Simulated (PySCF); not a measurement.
Members of one series of related molecules.

All values: PBE0/def2-SVPD (PySCF) at PBE0-D3(BJ)/def2-SVP geometries, gas phase, one conformer each. Core orbitals are frozen in the response; Δα² is half the sum of the squared differences of the principal polarisabilities. The calculation is non-relativistic, for germanium too.

Problem. Rank by HOMO energy, lowest first.
A. `FC[SiH2][GeH3]`
B. `[GeH3][SiH2]C1CCCC1`
C. `O=C[SiH2][GeH3]`

Solution. A (-8.19 eV), B (-7.79 eV), C (-7.23 eV).

Problem. Rank by polarisability anisotropy Δα, highest first.
A. `[CH3:1][O:2][SiH2:3][GeH3:4]` with C1–O2–Si3–Ge4 -178°
B. `[F:1][CH2:2][SiH2:3][GeH3:4]` with F1–C2–Si3–Ge4 -6°
C. `C#C[SiH2][GeH3]`
D. `[GeH3:1][SiH2:2][CH:3]1[CH2:4][CH2:5][CH2:6][CH2:7]1` with Ge1–Si2–C3–C4 -59°, Si2–C3–C4–C5 -164°, C3–C4–C5–C6 23°, C4–C5–C6–C7 2°, C5–C6–C7–C3 -26°
E. `[O:1]=[CH:2][SiH2:3][GeH3:4]` with O1–C2–Si3–Ge4 1°

Solution. D (6.14 Å³), C (5.24 Å³), A (3.93 Å³), E (3.64 Å³), B (3.10 Å³).

Problem. Rank by vertical ionisation energy (ΔSCF), highest first.
A. `FC[SiH2][GeH3]`
B. `O=C[SiH2][GeH3]`
C. `O(C)[SiH2][GeH3]`
D. `[GeH3][SiH2]C1CCCC1`
E. `C#C[SiH2][GeH3]`

Solution. A (10.14 eV), C (10.00 eV), E (9.69 eV), D (9.50 eV), B (9.37 eV).

All values together:

```csv
SMILES,formula,μ (D),HOMO (eV),LUMO (eV),α (Å³),Δα (Å³),electrons,α per electron (Å³),ΔSCF removal energy (eV)
O=C[SiH2][GeH3],CH6GeOSi,2.04,-7.23,-1.76,11.68,3.64,66,0.177,9.37
FC[SiH2][GeH3],CH7FGeSi,1.56,-8.19,-0.14,11.45,3.10,68,0.168,10.14
C#C[SiH2][GeH3],C2H6GeSi,0.39,-7.83,-0.40,12.74,5.24,64,0.199,9.69
[GeH3][SiH2]C1CCCC1,C5H14GeSi,1.23,-7.79,0.28,17.99,6.14,90,0.200,9.50
CO[SiH2][GeH3],CH8GeOSi,1.12,-8.09,-0.15,11.88,3.93,68,0.175,10.00
```

Conformers: `[O:1]=[CH:2][SiH2:3][GeH3:4]` with O1–C2–Si3–Ge4 1°; `[F:1][CH2:2][SiH2:3][GeH3:4]` with F1–C2–Si3–Ge4 -6°; `[GeH3:1][SiH2:2][CH:3]1[CH2:4][CH2:5][CH2:6][CH2:7]1` with Ge1–Si2–C3–C4 -59°, Si2–C3–C4–C5 -164°, C3–C4–C5–C6 23°, C4–C5–C6–C7 2°, C5–C6–C7–C3 -26°; `[CH3:1][O:2][SiH2:3][GeH3:4]` with C1–O2–Si3–Ge4 -178°.

Problem. By how much does the ΔSCF value exceed −ε(HOMO) over the species that have both?

Solution. By 1.71 to 2.15 eV, 1.91 eV on average, over 5 species.

Time and hardware: 5 timed runs behind this (TDDFT PBE0/def2-SVPD; inputs of 10 to 21 atoms) needed 37 s to 13 min of wall time each (median 85 s), on one thread (processor not recorded).
